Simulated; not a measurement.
Results of a calculation; reference values are marked as such.
Fl I, configuration [Rn] 5f14 6d10 7s2 7p2 (a chosen configuration; the ground configuration is not known).

Code: a radial shooting solver on a logarithmic mesh with Libxc functionals. Model: Dirac Kohn-Sham, LDA (Slater exchange, VWN5 correlation), spin-unpolarised, spherical densities, finite nucleus; open shells fill j = l - 1/2 first; Fermi nuclear charge, rms radius 6.1 fm (estimated from 0.836 A^(1/3) + 0.57 fm).

Energy parts (eV):
part                       energy
total                 -1353009.61
kinetic                1971251.03
electron-nucleus      -3784617.11
Hartree                 479551.85
exchange-correlation    -19195.38

Orbitals (lengths in bohr, moments of r in powers of bohr; <r^-3> diverges for s and p1/2):
orbital  occ.  eigenvalue (eV)       <r^4>      <r^2>  <r^-3>
1s1/2       2        -200774.3   5.579e-08  0.0001324       -
2s1/2       2        -41153.51   6.588e-06   0.001871       -
2p1/2       2        -40213.54   3.364e-06   0.001188       -
2p3/2       4        -28213.87  0.00001082   0.002335   79410
3s1/2       2        -11070.28   0.0002389    0.01243       -
3p1/2       2        -10585.55   0.0001903    0.01078       -
3p3/2       4        -7675.883   0.0004405    0.01675   21770
3d3/2       4        -6890.138   0.0002637    0.01223    3953
3d5/2       6        -6404.409   0.0003247    0.01373    2585
4s1/2       2        -3187.575    0.004480    0.05592       -
4p1/2       2        -2944.904    0.004269    0.05394       -
4p3/2       4        -2110.961    0.008761    0.07790    6433
4d3/2       4        -1727.548    0.008230    0.07365    1148
4d5/2       6        -1595.581    0.009746    0.08038   722.0
4f5/2       6        -1092.698    0.007848    0.06834   197.7
4f7/2       8        -1053.631    0.008487    0.07127   178.3
5s1/2       2        -840.7357     0.06388     0.2146       -
5p1/2       2        -730.2344     0.06887     0.2212       -
5p3/2       4        -487.3329      0.1401     0.3158    1866
5d3/2       4        -325.0098      0.1820     0.3533   302.6
5d5/2       6        -291.0911      0.2174     0.3860   186.1
5f5/2       6         -98.5069      0.4356     0.5155   38.65
5f7/2       8         -91.1201      0.4804     0.5404   34.24
6s1/2       2        -158.4181       1.065     0.8740       -
6p1/2       2        -117.3741       1.384     0.9863       -
6p3/2       4         -64.5522       3.372      1.524   379.5
6d3/2       4         -17.2871       11.12      2.576   40.26
6d5/2       6         -12.9870       15.94      3.034   22.73
7s1/2       2         -13.4220       47.77      5.550       -
7p1/2       2          -5.1791       143.9      9.112       -
7p3/2       0          -1.5705       856.4      21.26   18.88

The highest occupied level is 7p1/2 at -5.179 eV. Summed over all electrons, <r^2> = 83.48 bohr^2, which gives a Langevin (diamagnetic) susceptibility term of -66.1 x 10^-6 cm^3/mol.

Timing: the calculation behind this needed 0.23 s of wall time on one thread (processor not recorded).
